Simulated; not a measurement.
Intended: C₂H₉AlOSi, charge -1, doublet, geometry from GFN2-xTB (such geometries of metal compounds can be far from the true shape) (a state made from the parent by changing its charge; the spin is typed, not shown lowest) (a gas-phase anion, which may not be bound at this level), R2SCAN/STO-3G.

The input:
Input:
```yaml
crystal:
  atoms:
    - {symbol: Al, position_ang: [-0.34881118, 1.10957421, 0.02588643]}
    - {symbol: C, position_ang: [1.57507863, 1.93532482, 0.01894674]}
    - {symbol: H, position_ang: [2.31333395, 1.44510279, 0.66935395]}
    - {symbol: H, position_ang: [1.54088226, 2.98474538, 0.34283830]}
    - {symbol: H, position_ang: [2.02336401, 1.94741159, -0.98453090]}
    - {symbol: C, position_ang: [-0.91295206, 1.10326809, 2.04201371]}
    - {symbol: H, position_ang: [-1.89113415, 0.62875202, 2.20329754]}
    - {symbol: H, position_ang: [-1.01592447, 2.13232368, 2.41326227]}
    - {symbol: H, position_ang: [-0.22115536, 0.60292991, 2.73447405]}
    - {symbol: O, position_ang: [-0.22542362, -0.59625247, -0.52258112]}
    - {symbol: Si, position_ang: [-0.03155260, -2.12172623, -0.90871916]}
    - {symbol: H, position_ang: [-0.90794084, -3.00433504, -0.11069328]}
    - {symbol: H, position_ang: [1.35467161, -2.59695235, -0.73488805]}
    - {symbol: H, position_ang: [-0.38918583, -2.32181328, -2.33268279]}
basis:
  gaussian:
    orbitals: STO-3G
hamiltonian:
  xc: r2scan
total_charge: -1
magnetization: {spin_polarized: true, initial_magnetization: 1}
```

Output, abridged:

```
Error: YAML parse error: error: line 2 column 3: crystal: missing field `lattice` (a structure is typed as `lattice` and `atoms`, a molecule's as `atoms` in Å alone, or read from a run's directory, `checkpoint`)
 --> <input>:2:3
  |
1 | crystal:
2 |   atoms:
  |   ^ crystal: missing field `lattice` (a structure is typed as `lattice` and `atoms`, a molecule's as `atoms` in Å alone, or read from a run's directory, `checkpoint`)
3 |     - {symbol: Al, position_ang: [-0.34881118, 1.10957421, 0.025886…
4 |     - {symbol: C, position_ang: [1.57507863, 1.93532482, 0.01894674…
  |
```

Task: Find the mistake and give the fix.

Result: periodic was left out. The program stops before any SCF cycle: `Error: YAML parse error: error: line 2 column 3: crystal: missing field 'lattice' (a structure is typed as 'lattice' and 'atoms', a molecule's as 'atoms' in Å alone, or read from a run's directory, 'checkpoint')`. Mend: periodic: [false, false, false].
```diff
 crystal:
+  periodic: [false, false, false]
   atoms:
```
The mended run converges to -680.26427 Eh.
